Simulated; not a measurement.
Program: an electronic-structure code. Geometries: PBE0-D4/def2-TZVP. ΔE: electronic, gas phase. CBS: MP2 limit from def2 TZ/QZ plus the TZ coupled-cluster correction, frozen cores. This one scheme is used for every species, atoms too. DFT in def2-TZVPP. Open shells (•) are unrestricted, without spin–orbit coupling. Spin–orbit coupling would lower the free atoms: a little for F. One conformer a species, not always the lowest.

Reaction (hydrogen abstraction from the Si–H bond): `C[SiH](N)N` + F• → `C[Si](N)N`• + H–F

CCSD(T)/CBS gives -42.6 kcal/mol.

Another level gave -43.0 kcal/mol. Which?
A. r2SCAN0/def2-TZVPP
B. LDA (SPW92)/def2-TZVPP
C. LC-ωPBE/def2-TZVPP
D. BHLYP/def2-TZVPP

C. LC-ωPBE -43.0, LDA (SPW92) -60.0, r2SCAN0 -38.9, BHLYP -32.8 kcal/mol.

What do rigid-rotor, harmonic-oscillator terms from PBE0-D4/def2-TZVP frequencies (298.15 K, 1 bar) make of the CCSD(T)/CBS value? (Best estimate.)

The program gave: ΔZPE = 0.0 kcal/mol, ΔH = -42.0 kcal/mol, ΔS = 21 J/(mol·K), ΔG = -43.5 kcal/mol. Open shells count their whole term as degenerate.

Largest T1 diagnostic among the species: 0.013.

At CCSD(T), def2-SVP lies +9.6 kcal/mol from the extrapolated value and def2-TZVPP +3.2 kcal/mol. From PBE to PBE0 (25 % exact exchange), in def2-TZVPP and without D4, ΔE moves by +6.9 kcal/mol.

CCSD(T)/CBS has its own doubt, a few kJ/mol and more with outer-core shells, so smaller differences from it don't rank the levels.

Wall-clock times of runs on species here (2 to 12 atoms): PBE0-D4/def2-TZVPP single point (3 runs), 0.15 to 4.1 s each; CCSD(T)/def2-SVP single point (3 runs), 0.15 to 9.5 s each; CCSD(T)/def2-TZVPP single point (3 runs), 0.25 s to 16 min each; PBE0-D4/def2-TZVP vibrational analysis (3 runs), 1.2 s to 1.9 min each. They ran on 2 to 4 threads of Arm Neoverse V2 (where recorded). Some hosts were shared with other jobs. The program was a development build.
